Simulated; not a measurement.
All-electron atom: At4+ in [Xe] 4f14 5d10 6p1 7p2 (not the ground configuration). Method: Dirac Kohn-Sham, PBE, spin-unpolarised, spherical densities, finite nucleus; open shells fill j = l - 1/2 first; Fermi nuclear charge, rms radius 5.5391 fm; computed with a radial shooting solver on a logarithmic mesh with Libxc functionals.

Radial electron density D(r) = 4 pi r^2 rho(r):

r (bohr),D(r) (e/bohr)
0.001785,33.11
0.002458,48.80
0.003358,68.33
0.004588,90.52
0.006318,111.9
0.008632,125.0
0.01189,125.2
0.01624,115.8
0.02236,113.0
0.03055,132.1
0.04207,158.4
0.05748,152.9
0.07916,129.2
0.1081,143.0
0.1489,146.5
0.2035,98.53
0.2779,96.75
0.3828,97.73
0.5229,51.21
0.7201,30.76
0.9838,22.99
1.355,9.849
1.851,2.639
2.549,0.5492
3.482,0.8314
4.795,0.4705
6.551,0.04622
9.022,0.0005221

D(r) has 5 maxima, at r = 0.0101, 0.0471, 0.131, 0.331, 3.71 bohr, and minima at 0.0202, 0.0837, 0.237, 2.67 bohr, inside which lie 2.04, 11.02, 30.14, 79.13 electrons.

The calculation behind this took 0.24 s on one thread of Arm Neoverse N1. The host was shared with other jobs, which can slow a run.
